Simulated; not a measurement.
Reactions of CH4N2Te, SMILES `N=C(N)[TeH]`.

Calculated with an electronic-structure code (gas phase, PBE0-D4/def2-TZVP geometries, no zero-point term in ΔE). CCSD(T)/CBS adds triple-zeta CCSD(T) − MP2 to the extrapolated MP2 energy (def2 sets, frozen cores). This one scheme is used for every species, atoms too. Functionals use def2-TZVPP. Open shells (•) are unrestricted, without spin–orbit coupling. Spin–orbit coupling would lower the free atoms: a little for C; strongly for Te. Elements past krypton have def2 core potentials. For Te outer-core shells are correlated without core-valence functions, so the limit isn't a true one: a few kJ/mol of doubt a bond, and 10 to 20 or more in all where bonds break to atoms. Each species was taken in one conformer, which may not be the lowest.

```json
{"reaction": "`N=C(N)[TeH]` + SiH₄ → `N=C([SiH3])[TeH]` + NH₃", "HF/CBS(def2) (kcal/mol)": "2.5", "ωB97M-V (kcal/mol)": "1.2", "r2SCAN-D4 (kcal/mol)": "2.8", "CCSD(T)/CBS(def2) (kcal/mol)": "-1.2"}
{"reaction": "`N=C(N)[TeH]` → C• + 4 H• + 2 N• + Te•", "HF/CBS(def2) (kcal/mol)": "398.3", "ωB97M-V (kcal/mol)": "648.1", "r2SCAN-D4 (kcal/mol)": "646.2", "CCSD(T)/CBS(def2) (kcal/mol)": "648.2"}
{"reaction": "`N=C(N)[TeH]` + CH₃SH → `CSC(=N)N` + H₂Te", "HF/CBS(def2) (kcal/mol)": "-2.2", "ωB97M-V (kcal/mol)": "-2.1", "r2SCAN-D4 (kcal/mol)": "-1.6", "CCSD(T)/CBS(def2) (kcal/mol)": "-0.3"}
{"reaction": "`N=C(N)[TeH]` + H₂S → `N=C(S)[TeH]` + NH₃", "HF/CBS(def2) (kcal/mol)": "8.4", "ωB97M-V (kcal/mol)": "6.5", "r2SCAN-D4 (kcal/mol)": "6.8", "CCSD(T)/CBS(def2) (kcal/mol)": "4.6"}
{"reaction": "`N=C(N)[TeH]` + H–F → `N=C(N)F` + H₂Te", "HF/CBS(def2) (kcal/mol)": "-8.9", "ωB97M-V (kcal/mol)": "-2.5", "r2SCAN-D4 (kcal/mol)": "-1.2", "CCSD(T)/CBS(def2) (kcal/mol)": "3.6"}
```

Largest T1 diagnostic: 0.014, for `N=C(N)[TeH]`.

Wall times of runs on species here (2 to 11 atoms): PBE0-D4/def2-TZVPP single point (11 runs), 0.15 to 3.3 s each; r2SCAN-D4/def2-TZVPP single point (11 runs), 0.45 to 5.5 s each; wB97M-V/def2-TZVPP single point (11 runs), 0.55 to 13 s each; PBE0-D4/def2-TZVP vibrational analysis (9 runs), 1.2 s to 1.9 min each. They ran on 2 to 4 threads of various AMD EPYC, Arm Neoverse and Intel Xeon processors (where recorded). Some hosts were shared with other jobs. The program was a development build.
